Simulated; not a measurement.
Al(PMe2H)Cl3 (C2H7AlCl3P). The state is a triplet with charge 0. Geometry PBE-D4/def2-SVP, that of the neutral singlet; atoms count from 1.

```
atom   x (Å)   y (Å)   z (Å)
 Al1   0.509   1.048  -1.839
  P2  -0.507  -0.257  -0.069
  C3   0.558  -1.666   0.421
  C4  -0.793   0.767   1.424
  H5  -1.778  -0.858  -0.323
  H6   0.680  -2.329  -0.457
  H7   0.141  -2.234   1.275
  H8   1.552  -1.253   0.682
  H9   0.180   1.216   1.707
 H10  -1.485   1.587   1.152
 H11  -1.205   0.180   2.267
Cl12   2.277   1.528  -0.711
Cl13  -0.884   2.638  -2.117
Cl14   0.756  -0.367  -3.414
```

At PBE0-D4/def2-TZVP a singlet of charge 0 lies 6.05 eV below the triplet at the same geometry.

Estimate the Mulliken populations from the PBE0/def2-TZVP orbitals of the program.


```tsv
atom	charge (e)	spin (α − β)
Al1	0.45	0.20
P2	0.01	1.09
C3	-0.33	-0.05
C4	-0.32	-0.05
H5	-0.05	0.31
H6	0.17	0.01
H7	0.14	0.06
H8	0.16	0.01
H9	0.16	0.01
H10	0.17	0.01
H11	0.13	0.07
Cl12	-0.22	0.16
Cl13	-0.23	0.09
Cl14	-0.23	0.09
```
Mulliken values depend strongly on the basis.

Where does the spin sit?

Summed by element: Al 0.20, P 1.09, C -0.10, H 0.48, Cl 0.34, of 2 unpaired in all. Largest on single atoms: P2 1.09, H5 0.31, Al1 0.20.

And the Mayer bond orders between heavy atoms (over 0.3)?

Al1–P2 0.70 (2.42 Å); Al1–Cl12 1.03 (2.15 Å); Al1–Cl13 1.11 (2.13 Å); Al1–Cl14 1.12 (2.13 Å); P2–C3 0.87 (1.83 Å); P2–C4 0.85 (1.83 Å).
